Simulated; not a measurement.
Reaction (formal exchange of groups at a B–Ge bond): `[BH2][GeH2][Br]` + `CN(C)C` → `BN(C)C` + `[CH3][GeH2][Br]`

Computed with an electronic-structure code on PBE0-D4/def2-TZVP structures; ΔE is electronic, products minus reactants. CCSD(T)/CBS adds triple-zeta CCSD(T) − MP2 to the extrapolated MP2 energy (def2 sets, frozen cores). DFT in def2-TZVPP. B3LYP here is the variant with VWN-RPA as its local correlation; programs differ in this. For Br, Ge outer-core shells are correlated without core-valence functions, which leaves a few kJ/mol of doubt a bond. Scalar relativity is left out up to krypton.

```json
{"level": "r2SCAN0-D4", "ΔE (kcal/mol)": "-54.3"}
{"level": "B3LYP", "ΔE (kcal/mol)": "-54.3"}
{"level": "CAM-B3LYP", "ΔE (kcal/mol)": "-54.8"}
{"level": "CCSD/def2-SVP", "ΔE (kcal/mol)": "-54.4"}
```

Problem. What does CCSD(T)/CBS give? (An estimate is asked.)

Solution. Computed: -54.1 kcal/mol. The listed levels differ from it by -0.2, -0.2, -0.7, -0.3 kcal/mol.

Largest T1 diagnostic among the species: 0.012.

Leaving LDA and LC-ωPBE aside and taking each functional with its dispersion term where it has one, the values, not all of them listed here, spread over 2.5 kcal/mol, from B2PLYP to revPBE-D4. LDA lies −2.0 kcal/mol from PBE without D4. At CCSD(T), def2-SVP lies −0.9 kcal/mol from the extrapolated value and def2-TZVPP −0.1 kcal/mol.

CCSD(T)/CBS has its own doubt, a few kJ/mol and more with outer-core shells, so smaller differences from it don't rank the levels.

Wall times of runs on species here (7 to 13 atoms): revPBE-D4/def2-TZVPP single point (4 runs), 1.5 to 4.9 s each; PBE0-D4/def2-TZVPP single point (4 runs), 2.3 to 6 s each; CCSD(T)/def2-SVP single point (4 runs), 4.3 to 8.5 s each; PBE0-D4/def2-TZVP vibrational analysis (4 runs), 85 s to 5 min each. They ran on 2 to 4 threads of various Arm Neoverse and Intel Xeon processors (where recorded). Some hosts were shared, and the program was a development build.
